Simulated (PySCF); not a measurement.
## Atomic charges by several schemes

C₆H₉NO₂Si.
Geometry (GFN2-xTB, Å), atoms numbered from 1 in this order:
```xyz
19
C6H9NO2Si angstrom
C     -1.548    3.013   -0.170
C     -1.877    1.859   -0.257
C     -2.340    0.542   -0.367
C     -1.581   -0.574   -0.351
C     -2.213   -1.897   -0.478
N     -1.621   -3.008   -0.483
O     -0.251   -0.630   -0.226
Si     0.937    0.433    0.045
O      2.146   -0.635    0.104
C      3.490   -0.351    0.324
H     -1.242    4.013   -0.092
H     -3.410    0.430   -0.477
H     -3.294   -1.904   -0.574
H     -0.607   -2.928   -0.386
H      1.096    1.363   -1.071
H      0.751    1.131    1.316
H      3.652   -0.041    1.359
H      3.836    0.450   -0.334
H      4.066   -1.256    0.125
```

Density: PBE0/pcSseg-1 (PySCF); schemes: Mulliken, IAO, Hirshfeld and ESP-fitted. Isolated species at its GFN2-xTB geometry (one conformer only).

Q: Give the atomic charges in each scheme.

A: In e; atoms taken as equivalent share a row and are averaged (×n: the atom named and its like, n in all):

```
       atom                    environment  Mulliken     IAO  Hirshfeld  ESP-fitted
         C1         terminal alkyne carbon    -0.290  -0.224     -0.089      -0.649
         C2                  alkyne carbon    +0.254  -0.033     -0.041      +0.476
         C3               alkene CH carbon    -0.227  -0.241     -0.067      -0.777
         C4  vinylic carbon bearing oxygen    +0.265  +0.202     +0.093      +0.393
         C5                   imine carbon    +0.048  +0.018     +0.031      +0.290
         N6                 imine nitrogen    -0.317  -0.410     -0.222      -0.700
         O7             silyl ether oxygen    -0.593  -0.564     -0.167      -0.405
        Si8           oxygen-bound silicon    +0.933  +1.222     +0.439      +0.860
         O9             silyl ether oxygen    -0.615  -0.639     -0.230      -0.430
        C10                 methoxy carbon    -0.009  -0.198     -0.030      -0.119
        H11                alkyne hydrogen    +0.051  +0.207     +0.098      +0.362
        H12               vinylic hydrogen    +0.135  +0.182     +0.063      +0.282
        H13       hydrogen on a C=N carbon    +0.104  +0.147     +0.052      +0.055
        H14                   N–H hydrogen    +0.179  +0.256     +0.104      +0.368
    H15/H16                  Si–H hydrogen    -0.120  -0.170     -0.086      -0.148
H17/H18/H19                methyl hydrogen    +0.107  +0.138     +0.046      +0.096
```

Mean size of the charges over all atoms: ESP-fitted 0.355 e, IAO 0.279 e, Mulliken 0.241 e, Hirshfeld 0.107 e. Each set sums to the total charge, 0, to within 0.001 e. The Mulliken scheme gives each basis function's population to the atom it is centred on and halves the overlap population of two atoms between them.

Some averages cover members that differ in this geometry: H17/H18/H19, ESP-fitted +0.080 to +0.121; H17/H18/H19, IAO +0.126 to +0.158; H17/H18/H19, Mulliken +0.095 to +0.124 e.

Lowest charge. The schemes don't all agree: Mulliken O9 (-0.615); IAO O9 (-0.639); Hirshfeld O9 (-0.230); ESP-fitted C3 (-0.777).

Highest charge. All schemes agree: Mulliken Si8 (+0.933); IAO Si8 (+1.222); Hirshfeld Si8 (+0.439); ESP-fitted Si8 (+0.860).

Q: How closely do the schemes follow one another over all atoms?

A: Correlation coefficient and root-mean-square difference: IAO with Hirshfeld 0.98, 0.247 e; Mulliken with IAO 0.96, 0.118 e; Mulliken with Hirshfeld 0.93, 0.205 e; Mulliken with ESP-fitted 0.86, 0.223 e; Hirshfeld with ESP-fitted 0.83, 0.321 e; IAO with ESP-fitted 0.82, 0.250 e.

Q: Sum the charges by element, for elements with more than one atom.

A: 
| element | atoms | Mulliken | IAO | Hirshfeld | ESP-fitted |
| --- | --- | --- | --- | --- | --- |
| C | 6 | +0.041 | -0.476 | -0.103 | -0.386 |
| O | 2 | -1.208 | -1.203 | -0.397 | -0.836 |
| H | 9 | +0.551 | +0.867 | +0.283 | +1.061 |

The run behind these numbers computed NMR shieldings as well. Hardware: one thread of an Arm Neoverse V1, on a shared host. Cost: 64 s (with the writing of density and orbital grids), 1.1 GiB resident at most.
